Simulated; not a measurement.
Consider the formal exchange of groups at the Al–C bond: `CSC[CH2][AlH2]` + `CCF` → `C[CH](F)[AlH2]` + `CCSC`.

Computed with an electronic-structure code on PBE0-D4/def2-TZVP structures; ΔE is electronic, products minus reactants. CCSD(T)/CBS is the MP2 limit (def2-TZVPP, def2-QZVPP) plus CCSD(T) − MP2 in def2-TZVPP, frozen cores. Functionals use def2-TZVPP. B3LYP here is the variant with VWN-RPA as its local correlation; programs differ in this. One conformer a species, not always the lowest. Close contacts that the SMILES don't draw, and that count in the energies: Al···S 2.49 Å in `CSC[CH2][AlH2]`.

`CSC[CH2][AlH2]`:

```xyz
14

C     1.210   -0.456    1.752
S     1.031   -0.637   -0.027
C    -0.773   -0.877   -0.268
C    -1.120    0.023   -1.452
Al    0.163    1.488   -1.001
H     0.972   -1.398    2.246
H     0.568    0.347    2.114
H     2.253   -0.205    1.946
H    -1.251   -0.525    0.649
H    -0.979   -1.944   -0.384
H    -2.189    0.245   -1.476
H    -0.866   -0.472   -2.394
H    -0.180    2.273    0.355
H     1.160    2.138   -2.059
```

`CCF`:

Cartesian coordinates in Å:
```
C -0.387 0.562 -0.355
C 0.430 -0.504 0.320
F -0.403 -1.455 0.887
H 0.273 1.310 -0.801
H -1.039 1.064 0.363
H -1.005 0.134 -1.146
H 1.048 -0.090 1.123
H 1.082 -1.022 -0.391
```

`C[CH](F)[AlH2]`:

Z-matrix (Å, degrees):
```
C
C 1 1.515
H 1 1.094 2 110.9
H 1 1.093 2 111.9 3 120.4
H 1 1.094 2 110.1 3 -119.4
F 2 1.410 1 108.5 3 -56.3
Al 2 1.991 1 114.8 3 -179.1
H 2 1.100 1 108.2 3 57.9
H 7 1.590 2 117.7 1 -66.8
H 7 1.584 2 120.9 1 112.4
```

`CCSC`:

Cartesian coordinates in Å:
```
C -0.086 1.429 0.541
C 0.606 0.132 0.911
S 1.197 -0.839 -0.491
C -0.363 -1.366 -1.210
H -0.993 1.248 -0.039
H -0.376 1.979 1.441
H 0.573 2.064 -0.053
H -0.041 -0.502 1.524
H 1.505 0.331 1.500
H -0.963 -1.917 -0.483
H -0.938 -0.527 -1.605
H -0.119 -2.034 -2.037
```

| level | ΔE (kJ/mol) |
| --- | --- |
| B3LYP-D4 | 61.1 |
| ωB97M-V | 67.3 |
| B2PLYP | 60.9 |
| PBE | 65.9 |
| PBE0 | 69.8 |
| B3LYP | 54.1 |
| CCSD/def2-TZVPP | 65.3 |
| MP2/CBS(def2) | 71.3 |

Q: What does CCSD(T)/CBS give? (Estimate.)

A: the program gave: +67.3 kJ/mol. The listed levels differ from it by -6.2, 0.0, -6.4, -1.4, 2.5, -13.2, -2.0, 4.0 kJ/mol.

Largest T1 diagnostic among the species: 0.011.

From PBE to PBE0 (25 % exact exchange), in def2-TZVPP and without D4, ΔE moves by +3.9 kJ/mol. The D4 term adds +6.9 kJ/mol with B3LYP and +3.7 kJ/mol with PBE0; it sums over pairs of atoms, weighted by their polarisabilities, and B3LYP, whose exchange is more repulsive, gets the larger term.

CCSD(T)/CBS has its own doubt, a few kJ/mol and more with outer-core shells, so smaller differences from it don't rank the levels.

Wall-clock times of runs on species here (8 to 14 atoms): PBE0-D4/def2-TZVPP single point (4 runs), 1.6 to 6 s each; B3LYP-D4/def2-TZVPP single point (4 runs), 2 to 7.5 s each; wB97M-V/def2-TZVPP single point (4 runs), 6.5 to 16 s each; MP2/def2-QZVPP single point (4 runs), 10 to 37 s each; CCSD(T)/def2-TZVPP single point (4 runs), 9.5 s to 15 min each; PBE0-D4/def2-TZVP vibrational analysis (3 runs), 30 s to 2.4 min each. They ran on 2 to 4 threads of various Arm Neoverse and Intel Xeon processors (where recorded). Some hosts were shared, and the program was a development build.
